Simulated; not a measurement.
Species: Pa. Configuration: [Rn] 5f2 6d1 7s2 (the NIST ground configuration). All-electron calculation, scalar-relativistic Kohn-Sham, LDA (Slater exchange, VWN5 correlation), spin-polarised, spherical densities, finite nucleus; open shells are filled with parallel spins first (spin-orbit coupling, left out, can overturn this in heavy ions); Fermi nuclear charge, rms radius 5.6995 fm; hard spherical wall at 7 bohr. Program: a radial shooting solver on a logarithmic mesh with Libxc functionals.

Radial electron density D(r) = 4 pi r^2 rho(r):

```
   r/bohr * D(r) (the largest magnitude, 178, reaches the edge; | marks zero)
 0.001574 |          *
 0.001832 |             *
 0.002133 |               *
 0.002464 |                  *
 0.002868 |                     *
 0.003339 |                        *
 0.003887 |                            *
 0.004489 |                               *
 0.005226 |                                  *
 0.006084 |                                     *
 0.007083 |                                      *
  0.00818 |                                       *
 0.009523 |                                       *
  0.01109 |                                      *
  0.01291 |                                     *
   0.0149 |                                   *
  0.01735 |                                   *
   0.0202 |                                   *
  0.02352 |                                      *
  0.02716 |                                          *
  0.03162 |                                                *
  0.03681 |                                                    *
  0.04285 |                                                      *
  0.04948 |                                                    *
  0.05761 |                                                *
  0.06707 |                                            *
  0.07807 |                                           *
  0.09017 |                                             *
    0.105 |                                                  *
   0.1222 |                                                    *
   0.1423 |                                                *
   0.1643 |                                        *
   0.1913 |                                 *
   0.2227 |                               *
   0.2592 |                                   *
   0.2994 |                                     *
   0.3485 |                                 *
   0.4057 |                         *
   0.4723 |                 *
   0.5455 |            *
    0.635 |           *
   0.7393 |          *
   0.8606 |        *
   0.9939 |      *
    1.157 |    *
    1.347 |   *
    1.568 |  *
    1.811 | *
    2.108 | *
    2.454 |*
    2.857 |*
      3.3 *
    3.842 *
    4.472 *
    5.207 *
    6.013 *
```

D(r) has 4 maxima, at r = 0.00879, 0.0428, 0.120, 0.297 bohr, and minima at 0.0176, 0.0762, 0.212 bohr, inside which lie 1.85, 10.89, 30.08 electrons.

The run behind this took 0.3 s of wall time on one thread (processor not recorded).
